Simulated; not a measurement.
Cost and result for the atomization energy of CH₆O₂Si₂ (`[SiH3]C1O[SiH2]O1`) (11 atoms, 11 bonds).

Z-matrix (Å, degrees):
```
C
O 1 1.445
Si 1 2.165 2 50.2
Si 1 1.907 2 111.5 3 -118.6
O 1 1.445 2 100.5 3 -0.4
H 1 1.097 2 109.5 3 114.8
H 3 1.484 1 125.0 2 90.2
H 3 1.483 1 125.4 2 -89.8
H 4 1.484 1 107.6 2 55.7
H 4 1.485 1 109.3 2 -64.3
H 4 1.485 1 109.3 2 175.7
```

The species carries charge 0 and has multiplicity 1. Geometry: relaxed with PBE0-D4/def2-TZVP. Program: an electronic-structure code. All runs use 4 threads of an Arm Neoverse V2 on a shared host. Times are those of one run each, without the atoms' runs, and a repeat can differ threefold. Electronic energies, without spin–orbit coupling; frozen cores. CCSD(T)/CBS adds CCSD(T) − MP2 in def2-TZVPP to the MP2 limit, and its time is that of the two runs behind it. T1 = 0.013. B3LYP takes the VWN-RPA correlation (the form of Gaussian; ORCA's B3LYP/G).

CCSD(T)/CBS is a level of theory with its own doubt, some kJ/mol a heavy atom from the limit and from the frozen cores, so smaller differences don't rank the functionals.

```
                             level  functions  wall time  atomization (kcal/mol)  difference from CCSD(T)/CBS  per bond
   PBE-D4/def2-TZVPP (with forces)        261      2.1 s                   944.9                          5.4       0.5
                PBE0-D4/def2-TZVPP        261      2.5 s                   928.1                        -11.4      -1.0
 B3LYP-D4/def2-TZVPP (with forces)        261      4.1 s                   932.6                         -6.9      -0.6
r2SCAN-D4/def2-TZVPP (with forces)        261      4.4 s                   937.6                         -1.9      -0.2
                 B2PLYP/def2-TZVPP        261      4.4 s                   924.1                        -15.4      -1.4
                ωB97X-V/def2-TZVPP        261        7 s                   943.9                          4.4       0.4
  ωB97M-V/def2-TZVPP (with forces)        261       10 s                   940.2                          0.7       0.1
                    MP2/def2-QZVPP        491       19 s                   944.9                          5.4       0.5
                CCSD(T)/def2-TZVPP        261    2.1 min                   911.8                        -27.7      -2.5
                 CCSD(T)/CBS(def2)          –    2.4 min                   939.5                          0.0       0.0
```

From PBE to PBE0 (25 % exact exchange), in def2-TZVPP and without D4, the atomization energy moves by −15.8 kcal/mol: exact exchange takes away binding that semilocal exchange gives to molecules. In def2-TZVPP, CCSD(T) changes the Hartree–Fock value by +242.0 kcal/mol (the triples alone add +14.2 kcal/mol) and MP2 changes it by +258.5 kcal/mol; breaking electron pairs costs correlation energy, which Hartree–Fock lacks. The D4 term adds +9.7 kcal/mol with B3LYP and +5.1 kcal/mol with PBE0; it sums over pairs of atoms, weighted by their polarisabilities, and B3LYP, whose exchange is more repulsive, gets the larger term.
